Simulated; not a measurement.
Bk III, configuration [Rn] 5f9 (the NIST ground configuration).

All-electron calculation, scalar-relativistic Kohn-Sham, MS2 meta-GGA, spin-unpolarised, spherical densities, finite nucleus; meta-GGA in the generalised Kohn-Sham scheme; Fermi nuclear charge, rms radius 5.82 fm (estimated from 0.836 A^(1/3) + 0.57 fm). Program: a radial shooting solver on a logarithmic mesh with Libxc functionals.

Energy parts (eV):
| part | energy |
|---|---|
| total | -872041.35 |
| kinetic | 1048834.39 |
| electron-nucleus | -2227671.59 |
| Hartree | 320876.99 |
| exchange-correlation | -14081.14 |

Orbitals (lengths in bohr, moments of r in powers of bohr; r(90%) holds 90 % of the orbital's charge):
| orbital | occ. | eigenvalue (eV) | r(90%) | <r^2> | <r> |
|---|---|---|---|---|---|
| 1s | 2 | -132147.6 | 0.0235 | 0.0002246 | 0.01260 |
| 2s | 2 | -25248.46 | 0.0827 | 0.003329 | 0.05282 |
| 2p | 6 | -20566.59 | 0.0819 | 0.003068 | 0.04999 |
| 3s | 2 | -6497.857 | 0.201 | 0.02133 | 0.1364 |
| 3p | 6 | -5212.137 | 0.212 | 0.02339 | 0.1419 |
| 3d | 10 | -4184.789 | 0.200 | 0.01959 | 0.1295 |
| 4s | 2 | -1719.860 | 0.419 | 0.09727 | 0.2937 |
| 4p | 6 | -1300.171 | 0.459 | 0.1151 | 0.3185 |
| 4d | 10 | -907.9899 | 0.486 | 0.1249 | 0.3297 |
| 4f | 14 | -504.8235 | 0.495 | 0.1203 | 0.3215 |
| 5s | 2 | -399.6488 | 0.847 | 0.4047 | 0.6020 |
| 5p | 6 | -267.3913 | 0.965 | 0.5182 | 0.6797 |
| 5d | 10 | -135.8214 | 1.15 | 0.7072 | 0.7892 |
| 6s | 2 | -68.2914 | 1.90 | 1.983 | 1.332 |
| 6p | 6 | -37.8598 | 2.42 | 3.148 | 1.672 |
| 5f | 9 | -17.5793 | 1.99 | 1.855 | 1.223 |
| 7s | 0 | -14.9099 | 4.77 | 12.41 | 3.337 |
| 6d | 0 | -13.0509 | 4.07 | 8.283 | 2.679 |

The highest occupied level is 5f at -17.579 eV. The electron density at the nucleus is 1.054e+07 e/bohr^3 (large components only). For comparison, the ionisation energy in NIST's Atomic Spectra Database is 21.6 eV (semi-empirical). In exact Kohn-Sham theory the highest level is minus the ionisation energy, but local and semilocal functionals leave it too shallow, through self-interaction and a potential that decays too fast; potentials with the right tail come closer. Summed over all electrons, <r^2> = 54.76 bohr^2, which gives a Langevin (diamagnetic) susceptibility term of -43.4 x 10^-6 cm^3/mol. The density falls to 0.001 e/bohr^3 at r = 3.61 bohr.

Beside tabulated values, note that spin-unpolarised runs miss the spin-polarisation part of the exchange energy of open shells, and scalar-relativistic runs lack spin-orbit coupling.

Cost: the run behind this needed 0.16 s of wall time on one thread (processor not recorded).
